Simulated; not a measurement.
Es, 99 electrons, occupied as [Rn] 5f11 7s1 7p1 (not the ground configuration). Calculated with a radial shooting solver on a logarithmic mesh with Libxc functionals: Dirac Kohn-Sham, PBE, spin-unpolarised, spherical densities, finite nucleus; open shells are shared between the two j in proportion to 2j + 1; Fermi nuclear charge, rms radius 5.85 fm (estimated from 0.836 A^(1/3) + 0.57 fm).

Unscreened Slater integrals over Kohn-Sham orbitals (hartree). Large and small components are both included.

integral,value
"F0(7p3/2,7p3/2)",0.14643
"F2(7p3/2,7p3/2)",0.078289
"F0(7p3/2,7p1/2)",0.15890
"G2(7p3/2,7p1/2)",0.079140
"F0(7p3/2,7s1/2)",0.17372
"G1(7p3/2,7s1/2)",0.078103
"F0(7p3/2,5f7/2)",0.19172
"F2(7p3/2,5f7/2)",0.021551
"G2(7p3/2,5f7/2)",0.0053153
"G4(7p3/2,5f7/2)",0.0046056
"F0(7p1/2,7p1/2)",0.17663
"F0(7p1/2,7s1/2)",0.19985
"G1(7p1/2,7s1/2)",0.12176
"F0(7p1/2,5f7/2)",0.23013
"G4(7p1/2,5f7/2)",0.0071265
"F0(7s1/2,7s1/2)",0.23884
"F0(7s1/2,5f7/2)",0.30511
"G3(7s1/2,5f7/2)",0.016837
"F0(5f7/2,5f7/2)",0.77946
"F2(5f7/2,5f7/2)",0.37825
"F4(5f7/2,5f7/2)",0.24467
"F6(5f7/2,5f7/2)",0.17890

The calculation behind this took 0.16 s on one thread (processor not recorded).
